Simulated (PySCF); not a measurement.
Dipole response of Db⁸¹⁺ (dubnium, charge +81)

[Ar] 3d6, high-spin 5D determinant. All numbers are calculated (PySCF 2.14, the spin-free X2C one-electron Hamiltonian (Gaussian nucleus), in an even-tempered Gaussian basis (16 s from 30 bohr⁻², ratio 2.5; 13 p from 39 bohr⁻², ratio 2.5; 7 d from 39 bohr⁻², ratio 2.5; 4 f from 150 bohr⁻², ratio 2.7; 3 g from 220 bohr⁻², ratio 2.7)). Coupled (time-dependent) response in atomic units; α is the mean over directions.

```
method  mean α (bohr³)                     α xx, yy, zz  C₆ (like pair)      S(−4)
   UHF       0.0004055  0.0003796, 0.0003796, 0.0004573       1.340e-05  1.029e-07
  PBE0       0.0004056  0.0003799, 0.0003799, 0.0004571       1.341e-05  1.031e-07
```

S(−4) is the Cauchy moment in α(ω) = α(0) + S(−4) ω² + …

Spin-orbit coupling is absent.

α(iu) at UHF:

```
u (hartree)  α(iu) (bohr³)
          0      0.0004055
       10.0      0.0003956
       20.0      0.0003702
       40.0      0.0003062
       60.0      0.0002549
       80.0      0.0002197
        100      0.0001949
        150      0.0001545
        200      0.0001271
        300      8.928e-05
        500      4.861e-05
```

A single London oscillator, α(iu) = α/(1 + u²/ω²), gives C₆ = (3/4) ω α². Matching the computed C₆ needs ω = 4 × 1.340e-05 / (3 × 0.0004055²) = 109 hartree.

For an ion, C₆ is the dispersion term alone; charge-induced terms of lower order in 1/R come first.

The components differ because the open shell of this determinant is not spherical; for a pure term their mean is the scalar polarisability.

Spin-orbit coupling is strong in this species (close to jj coupling), so the high-spin LS determinant is a model state, not a physical level.
